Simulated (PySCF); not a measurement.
[ThOCl]+ at several levels of theory

Computed with PySCF 2.14.0 (density fitting, no spin-orbit coupling) at the geometry relaxed with PBE0:

```xyz
3
[ThOCl]+ (singlet)
Th    0.1873    0.0000   -0.3571
O     1.6560    0.0000    0.6968
Cl   -1.9698    0.0000    0.9549
```

```
level                                                        basis    state  HOMO (eV)  gap (eV)  charge on Th1 (e)  population of f-type functions on Th1 (core shells left out)  dipole about the centre of mass (D)  largest force component (eV/Å)
 PBE0    Th Stuttgart RSC 1997 with ECP60, O def2-SVP, Cl def2-SVP  singlet     -13.73      5.88               1.47                                                          0.83                                 6.12                            0.00
wB97X                                                     the same  singlet     -16.01     10.21               1.46                                                          0.84                                 6.48                            0.33
 PBE0  Th Stuttgart RSC 1997 with ECP60, O def2-TZVP, Cl def2-TZVP  singlet     -13.60      5.81               1.76                                                          0.75                                 5.96                            0.28
```

Charges are Mulliken's, which hang on the basis. The relaxation used the grid (50, 194), these runs (75, 302) or, all-electron (x2c bases, spin-free X2C Hamiltonian), (99, 590).

What does B3LYP with Th Stuttgart RSC 1997 with ECP60, O def2-SVP, Cl def2-SVP give here?

state singlet, HOMO (eV) -13.44, gap (eV) 5.23, charge on Th1 (e) 1.41, population of f-type functions on Th1 (core shells left out) 0.85, dipole about the centre of mass (D) 6.04, largest force component (eV/Å) 0.59. Time: 5.6 s on 2 threads of Arm Neoverse V1, on a shared host, from an already converged density.

In the first row's basis the gap widens with exact exchange: 5.2 to 5.9 eV for B3LYP, PBE0 (a fixed share); 10.2 eV for wB97X (rising or full at long range).

No other spin state of this charge was computed.
